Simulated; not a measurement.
Pa II, 90 electrons, occupied as [Rn] 5f2.5 7s1.5 (fractional occupations, a model configuration). Calculated with a radial shooting solver on a logarithmic mesh with Libxc functionals: Dirac Kohn-Sham, PBE, spin-unpolarised, spherical densities, point nucleus; open shells are shared between the two j in proportion to 2j + 1.

Unscreened Slater integrals over Kohn-Sham orbitals (cm^-1). Large and small components are both included.

integral          value
F0(5f7/2,5f7/2)  122120
F2(5f7/2,5f7/2)   58189
F4(5f7/2,5f7/2)   37118
F6(5f7/2,5f7/2)   26936
F0(5f7/2,5f5/2)  124220
F2(5f7/2,5f5/2)   59321
F4(5f7/2,5f5/2)   37880
G2(5f7/2,5f5/2)   59265
G4(5f7/2,5f5/2)   37852
G6(5f7/2,5f5/2)   27484
F0(5f7/2,7s1/2)   63101
G3(5f7/2,7s1/2)  6194.1
F0(5f7/2,6p3/2)  108440
F2(5f7/2,6p3/2)   50443
G2(5f7/2,6p3/2)   38051
G4(5f7/2,6p3/2)   27146
F0(5f5/2,5f5/2)  126410
F2(5f5/2,5f5/2)   60551
F4(5f5/2,5f5/2)   38717
F0(5f5/2,7s1/2)   63391
G3(5f5/2,7s1/2)  5740.9
F0(5f5/2,6p3/2)  109810
F2(5f5/2,6p3/2)   50582
G2(5f5/2,6p3/2)   37366
G4(5f5/2,6p3/2)   26792
F0(7s1/2,7s1/2)   51195
F0(7s1/2,6p3/2)   62040
G1(7s1/2,6p3/2)  7484.3
F0(6p3/2,6p3/2)  101740
F2(6p3/2,6p3/2)   55565

The calculation behind this took 0.22 s (wall time) on one thread (processor not recorded).
